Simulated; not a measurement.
Saddle point of C₂H₉AlS, singlet (C₂H₇Al ([CH3][AlH][CH3]) + H₂S → C₂H₇AlS ([CH3][Al]([CH3])[SH]) + H₂; bonds formed: H2–H5; dative contacts that become bonds: Al1–S6; bonds broken: Al1–H2, H5–S6), PBE0-D4/def2-TZVP structure:

```
13
angstrom
Al 0.1479 -0.0869 -0.1864
H 1.6687 0.2626 -0.8627
C 0.2893 -1.0019 1.5322
C -1.1991 -0.3385 -1.5751
H 1.3149 1.3713 -0.5082
S 0.3152 2.3434 0.1740
H 1.1517 -0.6635 2.1134
H -0.6073 -0.8332 2.1377
H 0.3914 -2.0834 1.3988
H -1.1509 -1.3473 -1.9977
H -2.2072 -0.2014 -1.1705
H -1.0744 0.3678 -2.4009
H 0.9597 2.2108 1.3454
```

Energies are electronic, without zero-point energy. Barriers and step energies count from the start structure reached by relaxing down the imaginary mode; all methods use the PBE0-D4 structures, on which another method's saddle can fall below an end. Basis: def2-TZVPP, with def2-QZVPP for the basis limit; cores frozen in the correlated methods. B3LYP uses VWN-RPA correlation. Extrapolation: Hartree–Fock as exp(−7.88 √X), correlation as X^−2.97.

```
      method  barrier (eV)  step energy (eV)
       SPW92             ?            -0.567
      PBE-D4         0.218            -0.666
     BLYP-D4         0.350            -0.676
   r2SCAN-D4             ?            -0.693
      B97M-V         0.395            -0.576
     PBE0-D4         0.347            -0.647
    B3LYP-D4         0.441            -0.658
  r2SCAN0-D4         0.381            -0.676
    BHLYP-D4         0.606            -0.632
CAM-B3LYP-D4         0.518            -0.619
     wB97X-V         0.550            -0.627
     wB97M-V         0.526            -0.661
      B2PLYP             ?            -0.680
    PBE-QIDH         0.466            -0.662
  RPA on PBE         0.585            -0.582
          HF         0.959            -0.624
         MP2         0.504            -0.718
        CCSD         0.634            -0.626
     CCSD(T)         0.558            -0.645
```

Fill in the withheld barriers. (Judge from chemistry; the value comes from the calculation.)

Computed: r2SCAN-D4 0.273; B2PLYP 0.491; SPW92 0.065 eV. Each is the energy of the saddle less that of the start structure, by the same method.

For comparison, the barrier by CCSD(T) at an estimated basis limit (MP2 extrapolated from triple and quadruple zeta, plus CCSD(T) − MP2 in triple zeta) is 0.520 eV.

The T1 diagnostic stays at or below 0.011.

Exchanges of this kind with a chalcogen hydride build sulfide and selenide films.

Labels in which every atom is bracketed show which atoms are joined, not bond orders.

For scale, one of the runs: CCSD(T)/def2-TZVPP, 272 basis functions, launched by `dft run in.yaml --threads 4 --pin off --events-out ev --progress --plain --max-ram 9574MiB`. Hardware: 4 CPU threads of an Arm Neoverse V1, shared host. Wall time 2.4 min; peak host memory 6.8 GiB.
